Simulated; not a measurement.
Reaction (redistribution): `[SiH3][O][Zn][Cl]` + `BC[SiH](O)F` → `[OH][Zn][O][SiH3]` + `BC[SiH](F)Cl`

Gas-phase electronic energies from the program, PBE0-D4/def2-TZVP geometries. CBS: MP2 limit from def2 TZ/QZ plus the TZ coupled-cluster correction, frozen cores. Functionals use def2-TZVPP. HSE06 is defined as in plane-wave codes. Scalar relativity is left out up to krypton. One conformer a species, not always the lowest.

**Question.** Is it downhill or uphill in electronic energy at CCSD(T)/CBS, and by how much? (Best estimate.)

**Answer.** The calculation gave: Uphill: ΔE = +101.9 kJ/mol.

**Question.** What do these levels give: PBE-D4, BLYP-D4, B97M-V, PBE0-D4, r2SCAN0-D4, revPBE, r2SCAN, HSE06, MP2/def2-SVP, CCSD/def2-TZVPP, SCS-MP2/def2-QZVPP, MP2/CBS(def2)? (Best estimate.)

**Answer.** The program gave: PBE-D4 88.6, BLYP-D4 90.4, B97M-V 98.8, PBE0-D4 99.8, r2SCAN0-D4 106.9, revPBE 88.9, r2SCAN 98.8, HSE06 100.9, MP2/def2-SVP 99.8, CCSD/def2-TZVPP 103.8, SCS-MP2/def2-QZVPP 98.3, MP2/CBS(def2) 96.3 kJ/mol.

**Question.** What do rigid-rotor, harmonic-oscillator terms from PBE0-D4/def2-TZVP frequencies (298.15 K, 1 bar) make of the CCSD(T)/CBS value? (Estimate.)

**Answer.** The calculation gave: ΔZPE = -2.6 kJ/mol, ΔH = +100.3 kJ/mol, ΔS = 13 J/(mol·K), ΔG = +96.3 kJ/mol. Modes under 50 cm⁻¹ make the entropy rough.

Largest T1 diagnostic among the species: 0.016.

In def2-TZVPP, CCSD(T) changes the Hartree–Fock value by −29.7 kJ/mol (the triples alone add −4.0 kJ/mol) and MP2 by −35.3 kJ/mol. From BLYP to BHLYP (50 % exact exchange), in def2-TZVPP and without D4, ΔE moves by +21.3 kJ/mol.

Wall times of runs on species here (7 to 11 atoms): BLYP-D4/def2-TZVPP single point (4 runs), 1.3 to 2.2 s each; PBE0-D4/def2-TZVPP single point (4 runs), 2 to 3.4 s each; r2SCAN0-D4/def2-TZVPP single point (4 runs), 3.4 to 6.5 s each; B97M-V/def2-TZVPP single point (4 runs), 5.5 to 9.5 s each; PBE0-D4/def2-TZVP relaxation (4 runs), 40 to 67 s each; CCSD(T)/def2-TZVPP single point (2 runs), 2.1 to 2.5 min each. They ran on 4 threads of Arm Neoverse V1 or Arm Neoverse V2. The hosts were shared, and the program was a development build.
